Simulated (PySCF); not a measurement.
## Telling isomers of C7H8FNO apart by NMR

- NMR shieldings at PBE0/pcSseg-1/GIAO
- structure optimised with GFN2-xTB
- program: PySCF 2.14.0 with density-fitted response routines
- non-relativistic Hamiltonian, one averaged value for each set of equivalent atoms, a single conformation, isolated molecule

References, each an isolated molecule treated in the same way: 1H (σref 31.72), 13C (σref 186.93) vs TMS. Splittings of carbon signals by F and P are missing where no couplings were computed. Where no couplings were computed, multiplicities follow the n + 1 count of equivalent neighbours, and m marks all less simple cases (inequivalent or close neighbours, rings, F or P nearby). Acid and N–H amide carbonyl carbons lie up to 10 ppm further downfield in solution (hydrogen bonding). Shifts are as computed. Against solution values, carbons near 30 ppm lie about +3 ppm off and those near 130 ppm about +5 ppm. Of 1211 compounds with measured shifts, 218 miss one by over three times the rms of a fit or turn the order of signals round; such compounds aren't used in these exercises. OH and NH positions are gas-phase values without hydrogen bonding to other molecules.

(1) Tabulate the signals of `C=C(F)C(=C)/C=C/NC=O`, `N#C[C@@H]1CCC[C@@]2(F)O[C@@H]12` and their relative energies.

(2) What is the quickest way to tell C=C(F)C(=C)/C=C/NC=O from N#C[C@@H]1CCC[C@@]2(F)O[C@@H]12?

## Answers

(1) 
```json
{"SMILES": "C=C(F)C(=C)/C=C/NC=O", "carbon types": "2×C 3×CH 2×CH2", "δC": "172.4, 158.3, 145.3, 133.0, 121.7, 115.9, 101.2", "δH": "8.16 (d, 1H), 7.92 (m, 1H), 6.20 (br, 1H), 5.80 (m, 1H), 5.72 (m, 1H), 5.43 (m, 1H), 5.32 (m, 1H), 4.97 (m, 1H)", "E rel. (kcal/mol)": "8.7"}
{"SMILES": "N#C[C@@H]1CCC[C@@]2(F)O[C@@H]12", "carbon types": "2×C 2×CH 3×CH2", "δC": "124.0, 94.6, 55.7, 31.8, 28.4, 26.1, 21.0", "δH": "3.27 (m, 1H), 2.99 (m, 1H), 2.53 (m, 1H), 2.16 (m, 1H), 1.92 (m, 1H), 1.66 (m, 1H), 1.49 (m, 1H), 1.40 (m, 1H)", "E rel. (kcal/mol)": "0.0"}
```

Energies are electronic energies at PBE0/pcSseg-1 on these geometries, without zero-point or thermal terms, each for the one conformer computed, which needn't be the lowest.

(2) Both give the same number of carbon signals, but DEPT or the intensities differ. The first has an amide carbonyl carbon (CH) at 158.3 ppm, the second an sp3 CH2 in a ring at 31.8 ppm. Their most deshielded carbons lie at 172.4 and 124.0 ppm. In the proton spectra the most deshielded non-exchanging signals are 8.16 (d, 1H) and 3.27 (m, 1H).

Run times: of two timed runs behind this (PBE0/pcSseg-1 NMR shielding; inputs of 18 atoms), the shorter needed 34 s of wall time and the longer 42 s, on one thread (processor not recorded).
